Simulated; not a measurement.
The numbers below are computed, except where a source is named.
Spin polarisation of the 6d4 shell in Bh2+. Start: [Rn] 5f14 6d(up 2, down 2) 7s(up 0.5, down 0.5); electrons of 6d are moved from spin down to spin up, other shells keep equal spins. Code: a radial shooting solver on a logarithmic mesh with Libxc functionals. Model: scalar-relativistic Kohn-Sham, PBE, spin-polarised, spherical densities, finite nucleus; Fermi nuclear charge, rms radius of each element as measured or else 0.836 A^(1/3) + 0.57 fm. Estimate the energy gained and the exchange splitting at a moment of 4 Bohr magnetons.

Answer. At moment 4 the spin-polarisation energy is -2.616 eV and the 6d exchange splitting 2.622 eV, that is 0.656 eV per Bohr magneton; E = -I m^2/4 would give I = 0.654 eV.

Timing: of two timed runs behind this, the shorter took 0.42 s of wall time and the longer 0.45 s, on one thread (processor not recorded).
